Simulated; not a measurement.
`C#C[SiH2]O` + `FBS` → `O[SiH2]SBF` + `C#C`  (ligand exchange at the Si–C bond)

Program: an electronic-structure code. Geometries: PBE0-D4/def2-TZVP. ΔE: electronic, gas phase. CBS: MP2 limit from def2 TZ/QZ plus the TZ coupled-cluster correction, frozen cores. This one scheme is used for every species. DFT in def2-TZVPP. B3LYP here is the variant with VWN-RPA as its local correlation; programs differ in this. One conformer a species, not always the lowest.

```tsv
level	ΔE (kJ/mol)	difference from CCSD(T)/CBS
PBE-D4	-24.7	-1.3
r2SCAN-D4	-22.6	0.8
PBE0-D4	-25.2	-1.8
B3LYP-D4	-20.6	2.8
SCS-MP2/def2-TZVPP	-18.1	5.3
CCSD/def2-TZVPP	-18.4	5.0
CCSD(T)/def2-TZVPP	-19.6	3.8
HF/def2-QZVPP	-13.7	9.7
HF/CBS(def2)	-13.6	9.8
CCSD/CBS(def2)	-22.2	1.2
CCSD(T)/CBS	-23.4	0
```

Largest T1 diagnostic among the species: 0.014.

In def2-TZVPP, CCSD(T) changes the Hartree–Fock value by −5.9 kJ/mol (the triples alone add −1.3 kJ/mol) and MP2 changes it by −8.4 kJ/mol. The D4 term adds −5.0 kJ/mol with B3LYP and −2.7 kJ/mol with PBE0; it sums over pairs of atoms, weighted by their polarisabilities, and B3LYP, whose exchange is more repulsive, gets the larger term.

CCSD(T)/CBS has its own doubt, a few kJ/mol and more with outer-core shells, so smaller differences from it don't rank the levels.

Wall times of runs on species here (4 to 9 atoms): PBE-D4/def2-TZVPP single point (4 runs), 0.4 to 2.3 s each on 2 to 4 threads; CCSD(T)/def2-QZVPP single point (2 runs), 10 s to 3.1 min each on 2 threads. They ran on Arm Neoverse V1 or Intel Xeon 6975P-C (where recorded). Some hosts were shared with other jobs. The program was a development build.
